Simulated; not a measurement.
`CC1C=COC1` + `O[AsH][SiH3]` → `CO[AsH][SiH3]` + `C1=COCC1`  (substitution at a C–C bond)

Gas-phase electronic energies from the program, PBE0-D4/def2-TZVP geometries. CCSD(T)/CBS adds triple-zeta CCSD(T) − MP2 to the extrapolated MP2 energy (def2 sets, frozen cores). Functionals use def2-TZVPP. B3LYP here is the variant with VWN-RPA as its local correlation; programs differ in this. For As outer-core shells are correlated without core-valence functions, which leaves a few kJ/mol of doubt a bond. Scalar relativity is left out up to krypton. One conformer a species, not always the lowest.

`CC1C=COC1`:

```xyz
14

C    -0.447    0.622    1.455
C     0.459   -0.064    0.439
C     0.703    0.787   -0.781
C     0.040    0.259   -1.802
O    -0.601   -0.906   -1.535
C    -0.177   -1.300   -0.219
H    -1.406    0.880    0.999
H    -0.638   -0.027    2.315
H     0.006    1.545    1.824
H     1.394   -0.348    0.932
H     1.248    1.718   -0.794
H    -0.081    0.623   -2.813
H    -1.049   -1.677    0.317
H     0.550   -2.110   -0.336
```

`O[AsH][SiH3]`:

```xyz
8

O    -1.421    0.842   -1.019
As   -1.171    0.060    0.598
Si    1.060   -0.611    0.150
H    -2.337    0.702   -1.273
H    -0.691    1.315    1.332
H     1.691   -0.980    1.447
H     1.836    0.476   -0.499
H     1.033   -1.804   -0.735
```

`CO[AsH][SiH3]`:

Z-matrix (Å, degrees):
```
C
O 1 1.409
H 1 1.092 2 107.4
H 1 1.098 2 111.7 3 -118.8
H 1 1.098 2 112.2 3 119.2
As 2 1.809 1 114.9 3 -171.1
Si 6 2.372 2 93.0 1 -176.4
H 6 1.539 2 97.7 1 -84.9
H 7 1.484 6 111.6 2 47.1
H 7 1.485 6 109.0 2 -74.5
H 7 1.488 6 107.2 2 167.6
```

`C1=COCC1`:

Z-matrix (Å, degrees):
```
C
C 1 1.535
O 1 1.439 2 106.8
H 1 1.095 2 111.4 3 -117.1
H 1 1.090 2 114.1 3 119.1
C 2 1.504 1 100.9 3 14.8
H 2 1.096 1 112.4 3 -104.1
H 2 1.093 1 111.5 3 135.6
C 3 1.356 1 106.3 2 -14.3
H 6 1.079 2 125.8 1 173.4
H 9 1.081 3 114.8 1 -172.8
```

```csv
level,ΔE (kJ/mol),difference from CCSD(T)/CBS
PBE-D4,54.6,-5.1
r2SCAN-D4,56.0,-3.7
PBE0-D4,56.8,-2.9
B3LYP-D4,51.0,-8.7
ωB97X-V,54.5,-5.2
ωB97M-V,57.0,-2.7
B2PLYP,53.3,-6.4
PBE,52.8,-6.9
r2SCAN,55.4,-4.3
PBE0,55.3,-4.4
B3LYP,48.4,-11.3
HF/def2-TZVPP,46.8,-12.9
MP2/def2-TZVPP,63.3,3.6
SCS-MP2/def2-TZVPP,57.9,-1.8
CCSD/def2-TZVPP,57.1,-2.6
CCSD(T)/def2-TZVPP,58.0,-1.7
HF/def2-QZVPP,46.8,-12.9
MP2/def2-QZVPP,64.3,4.6
SCS-MP2/def2-QZVPP,59.2,-0.5
HF/CBS(def2),46.8,-12.9
MP2/CBS(def2),65.1,5.4
CCSD/CBS(def2),58.9,-0.8
CCSD(T)/CBS,59.7,0
```

Largest T1 diagnostic among the species: 0.012.

In def2-TZVPP, CCSD(T) changes the Hartree–Fock value by +11.1 kJ/mol (the triples alone add +0.9 kJ/mol) and MP2 changes it by +16.5 kJ/mol.

CCSD(T)/CBS has its own doubt, a few kJ/mol and more with outer-core shells, so smaller differences from it don't rank the levels.

Wall times of runs on species here (8 to 14 atoms): PBE-D4/def2-TZVPP single point (4 runs), 1.8 to 5.5 s each; B3LYP-D4/def2-TZVPP single point (4 runs), 2.8 to 11 s each; wB97X-V/def2-TZVPP single point (4 runs), 4.9 to 22 s each; wB97M-V/def2-TZVPP single point (4 runs), 7 to 27 s each; PBE0-D4/def2-TZVP relaxation (4 runs), 26 s to 2.6 min each; PBE0-D4/def2-TZVP vibrational analysis (3 runs), 1.7 to 13 min each. They ran on 2 to 4 threads of Arm Neoverse V1 or Arm Neoverse V2 (where recorded). Some hosts were shared with other jobs. The program was a development build.
